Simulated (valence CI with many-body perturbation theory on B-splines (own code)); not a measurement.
# Cm XLVII in brief

Method: configuration interaction combined with many-body perturbation theory (CI+MBPT): four valence electrons over a frozen Dirac-Fock core [Kr] 4d10, radial functions for each j: 7 s, 7 p, 7 d, 7 f, 4 g, 2 h, with the one-electron correlation potential Σ1, the two-electron term Σ2, the three-electron term Σ3, Breit, model QED; selected CI, second order for the rest, scaled by the run's own slope (own B-spline code, finite nucleus).

The last digits are not significant, and no measured levels were compared; by estimate large intervals hold to a few tenths of a per cent, small ones and those within an open d or f shell to about a per cent. Excitations out of the core, of the other parity, are not computed and may begin above about 264 eV (a cautious bound); beyond it only levels of the ground parity were kept, without lifetimes.

Levels are named by their leading jj configuration (3d3/2^4 stands for four electrons in 3d with j = 3/2), which in mixed levels can hold well under half, so a name can repeat and another be missing.

Rates and lifetimes use the calculated energies. Strong lines usually hold to 10 to 20 %, long lifetimes can be off by a factor of two.

What is the ground level?

(4f5/2^4) J=4, composition 43 % 4f4 5I + 38 % 4f4 3H + 8 % 4f4 1G, g = 0.758.

What is the ionisation energy?

2345.5 eV; NIST lists 2320 ± 120 eV (theoretical).

Name the longest-lived excited levels whose lifetime is computed, and their main decay.

(4f5/2^4) J=2 at 5.96 eV lives 27.9 s, mostly by E2 to (4f5/2^4) J=4; (4f5/2^3 4f7/2) J=8 at 21.42 eV lives 477 ms, mostly by M1 to (4f5/2^3 4f7/2) J=7; (4f5/2^4) J=0 at 18.19 eV lives 163 ms, mostly by E2 to (4f5/2^4) J=2.

How well does LS coupling describe the low levels?

Among the lowest 20 levels the leading LS term, summed over configurations, holds 42 % on average. For single configurations the figures are 42 % in LS and 93 % in jj coupling. Terms mix most in the J = 5 level at 25.56 eV, where the leading one holds 25 %.

Run time: the calculation behind this took 2.6 min (wall time) on one thread of Intel Xeon at 2.3 GHz. The host was shared, so the time is rough.
